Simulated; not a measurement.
One start relaxed at several levels (unnamed code in def2-TZVP with def2 ECPs; the program runs unrestricted): MoN, multiplicity 6.

```xyz
2

Mo    -0.0221    -0.0147    -1.1058
N      0.0221     0.0147     1.1058
```
Charge 0, spin multiplicity 6.

Bonds are judged by distance (1.2 times the sum of covalent radii, 1.32 for bridging hydrogen, 1.5 where pieces are held stiffly; atoms across a flat four-ring of two O, N, S or halogen bridges, and doubly bridged s-block atoms, are not joined).

The multiplicity alone is fixed; the levels may sit in different spatial states. CCSD(T) was run as well and is left out as doubtful (T1 = 0.069).

```csv
level,first stationary point,lowering from it (kcal/mol),final structure,point group,Mo–N bonds (Å),lowest mode (cm⁻¹),"rough cost (core-s, shared machine)"
PBE,minimum,0.0,same bonds,C∞v,1.847,789,60
r2SCAN,minimum,0.0,same bonds,C∞v,1.849,758,90
B3LYP (VWN5),minimum,0.0,same bonds,C∞v,1.844,784,70
PBE0,minimum,0.0,same bonds,C∞v,(withheld),(withheld),90
```

**Question.** Estimate the withheld PBE0 entries.

**Answer.** 
- PBE0, Mo–N bonds (Å): 1.834
- PBE0, lowest mode (cm⁻¹): 770

Spin–orbit coupling is left out, which matters for heavy atoms.
PBE: At this level the state lies 74.9 kcal/mol above the end found at multiplicity 4.
PBE: At the end point <S²> = 8.80.
r2SCAN: At this level the state lies 66.0 kcal/mol above the end found at multiplicity 4, a state with doubts of its own.
r2SCAN: <S²> is 8.88 against 8.75 for a pure state.
B3LYP (VWN5): At this level the state lies 70.1 kcal/mol above the end found at multiplicity 4.
B3LYP (VWN5): At the end point <S²> = 8.81.
PBE0: At this level the state lies 68.5 kcal/mol above the end found at multiplicity 4.
PBE0: <S²> is 8.86 against 8.75 for a pure state.
